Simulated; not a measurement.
Species: Rg. Configuration: [Rn] 5f14 6d10 7s1 (a chosen configuration; the ground configuration is not known).

All-electron calculation, scalar-relativistic Kohn-Sham, exchange-only LDA, spin-polarised, spherical densities, finite nucleus; open shells are filled with parallel spins first (spin-orbit coupling, left out, can overturn this in heavy ions); Fermi nuclear charge, rms radius 6.05 fm (estimated from 0.836 A^(1/3) + 0.57 fm). Program: a radial shooting solver on a logarithmic mesh with Libxc functionals.

Energy parts (hartree):
total: -45747.3222
kinetic: 60044.3486
electron-nucleus: -121519.5062
Hartree: 16365.1553
exchange: -637.3199

Orbitals (lengths in bohr, moments of r in powers of bohr; <r^-3> diverges for s and p1/2):
| orbital | occ. | eigenvalue (hartree) | <r^-3> |
|---|---|---|---|
| 1s up | 1 | -6884.703 | - |
| 1s down | 1 | -6884.702 | - |
| 2s up | 1 | -1394.912 | - |
| 2s down | 1 | -1394.911 | - |
| 2p up | 3 | -1055.610 | 111100 |
| 2p down | 3 | -1055.610 | 111100 |
| 3s up | 1 | -372.5772 | - |
| 3s down | 1 | -372.5769 | - |
| 3p up | 3 | -281.9380 | 29110 |
| 3p down | 3 | -281.9378 | 29110 |
| 3d up | 5 | -225.6907 | 2591 |
| 3d down | 5 | -225.6905 | 2591 |
| 4s up | 1 | -105.5233 | - |
| 4s down | 1 | -105.5230 | - |
| 4p up | 3 | -76.18114 | 8411 |
| 4p down | 3 | -76.18079 | 8411 |
| 4d up | 5 | -54.78982 | 705.1 |
| 4d down | 5 | -54.78946 | 705.1 |
| 4f up | 7 | -34.75742 | 165.4 |
| 4f down | 7 | -34.75709 | 165.4 |
| 5s up | 1 | -26.87704 | - |
| 5s down | 1 | -26.87659 | - |
| 5p up | 3 | -17.11110 | 2395 |
| 5p down | 3 | -17.11049 | 2395 |
| 5d up | 5 | -9.36003 | 176.1 |
| 5d down | 5 | -9.35920 | 176.1 |
| 6s up | 1 | -4.59171 | - |
| 6s down | 1 | -4.59058 | - |
| 5f up | 7 | -2.27176 | 29.30 |
| 5f down | 7 | -2.27070 | 29.31 |
| 6p up | 3 | -2.02674 | 459.7 |
| 6p down | 3 | -2.02317 | 461.1 |
| 7s up | 1 | -0.28769 | - |
| 7s down | 0 | -0.26069 | - |
| 6d up | 5 | -0.20495 | 16.46 |
| 6d down | 5 | -0.18854 | 16.93 |

The highest occupied level is 6d down at -5.130 eV. The configuration is held as typed, so some empty levels lie below it. The spin density at the nucleus is 1382 e/bohr^3 (1s 4, 2s 1, 3s 0, 4s -0, 5s -0, 6s -2, 7s 1378).

Time and hardware: the run behind this took 0.39 s on one thread (processor not recorded).
